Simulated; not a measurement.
Calculated with an electronic-structure code (gas phase, PBE0-D4/def2-TZVP geometries, no zero-point term in ΔE). CCSD(T)/CBS is the MP2 limit (def2-TZVPP, def2-QZVPP) plus CCSD(T) − MP2 in def2-TZVPP, frozen cores. This one scheme is used for every species. Functionals use def2-TZVPP. One conformer a species, not always the lowest.

`N[SiH2]CCF` + H₂ → `N[SiH3]` + `CCF`  (hydrogenolysis of the Si–C bond)

`N[SiH2]CCF`:

Cartesian coordinates in Å:
```
N 1.777 1.306 0.829
Si 0.172 1.009 0.288
C -0.001 -0.817 -0.109
C -1.353 -1.205 -0.640
F -1.392 -2.560 -0.944
H 2.561 1.101 0.230
H 1.963 2.119 1.393
H -0.244 1.778 -0.926
H -0.732 1.413 1.399
H 0.225 -1.387 0.797
H 0.765 -1.075 -0.851
H -1.597 -0.663 -1.560
H -2.144 -1.019 0.094
```

H₂:

```xyz
2

H     0.040    0.336   -0.158
H    -0.040   -0.336    0.158
```

`N[SiH3]`:

```xyz
7

N    -0.682    0.801   -0.175
Si    0.350   -0.526    0.188
H    -1.216    0.798   -1.029
H    -0.390    1.737    0.058
H    -0.431   -1.776    0.001
H     1.583   -0.643   -0.647
H     0.786   -0.392    1.602
```

`CCF`:

Z-matrix (Å, degrees):
```
C
C 1 1.504
H 1 1.092 2 110.8
H 1 1.093 2 109.9 3 119.7
H 1 1.091 2 110.8 3 -120.6
F 2 1.386 1 110.1 3 60.3
H 2 1.094 1 111.6 3 179.4
H 2 1.094 1 111.6 3 -58.8
```

| level | ΔE (eV) |
| --- | --- |
| r2SCAN-D4 | -0.22 |
| PBE0-D4 | -0.24 |
| ωB97X-V | -0.27 |
| B2PLYP | -0.32 |
| PBE | -0.28 |
| MP2/def2-TZVPP | -0.21 |
| MP2/def2-QZVPP | -0.19 |
| MP2/CBS(def2) | -0.18 |

Task: What does CCSD(T)/CBS give? (An estimate is asked.)

Result: The calculation gave: -0.24 eV. The listed levels differ from it by 0.02, 0.00, -0.03, -0.08, -0.04, 0.03, 0.05, 0.06 eV.

Largest T1 diagnostic among the species: 0.010.

In def2-TZVPP, CCSD(T) changes the Hartree–Fock value by +0.28 eV (the triples alone add +0.05 eV) and MP2 changes it by +0.33 eV. The D4 term adds +0.12 eV with B3LYP and +0.07 eV with PBE0; it sums over pairs of atoms, weighted by their polarisabilities, and B3LYP, whose exchange is more repulsive, gets the larger term.

B3LYP here is the variant with VWN-RPA as its local correlation; programs differ in this.

CCSD(T)/CBS has its own doubt, a few kJ/mol and more with outer-core shells, so smaller differences from it don't rank the levels.

Wall-clock times of runs on species here (2 to 13 atoms): PBE0-D4/def2-TZVPP single point (4 runs), 0.05 to 3.5 s each; r2SCAN-D4/def2-TZVPP single point (4 runs), 0.2 to 6 s each; CCSD(T)/def2-TZVPP single point (4 runs), 0.1 s to 4.6 min each; PBE0-D4/def2-TZVP relaxation (4 runs), 0.15 to 34 s each; MP2/def2-QZVPP single point (2 runs), 10 to 32 s each; CCSD(T)/def2-QZVPP single point (2 runs), 0.15 to 49 s each. They ran on 2 to 4 threads of Arm Neoverse V1 or Arm Neoverse V2 (where recorded). Some hosts were shared, so the times are rough. The program was a development build.
